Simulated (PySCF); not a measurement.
Q: What does the GFN2-xTB structure of `O=COCC(F)=C(F)F` look like in three dimensions?

A: 
Z-matrix in Å and degrees, rows numbered from 1:
```
O 
C   1  1.1925
O   2  1.3278  1  126.16
C   3  1.4281  2  116.73  1     0.17
C   4  1.5011  3  111.88  2    66.83
F   5  1.3450  4  115.34  3    59.97
C   5  1.3285  4  125.49  3  -119.19
F   7  1.3188  5  125.65  4  -179.37
F   7  1.3211  5  123.21  4    -2.36
H   2  1.1014  1  125.35  3  -179.87
H   4  1.0945  3  110.07  2   -54.49
H   4  1.0928  3  104.74  2  -173.83
```

The 3 C–O bonds span 1.192 Å (O1=C2, drawn double) to 1.428 Å (O3–C4, drawn single), a spread of 0.236 Å. Of the pairs four or more bonds apart, O1···C5 is among the closest relative to their van der Waals radii: 2.95 Å, 92 % of the sum of Bondi's values. The C–C distances run from 1.328 Å (C5=C7, drawn double) to 1.501 Å (C4–C5, drawn single), a spread of 0.173 Å. The 3 C–F bonds span 1.319 Å (C7–F8, drawn single) to 1.345 Å (C5–F6, drawn single), a spread of 0.026 Å.

The geometry is computed with GFN2-xTB (gas phase).

Point group: C1 (no symmetry element, even within 0.4 Å). Not checked by GFN2-xTB frequencies. One conformer, not necessarily the lowest (O1–C2–O3–C4 0°, C2–O3–C4–C5 67°, O3–C4–C5–F6 60°).

The PBE0/pcSseg-1 NMR shielding run behind this (12 atoms in its input) needed 37 s of wall time on one thread (processor not recorded).
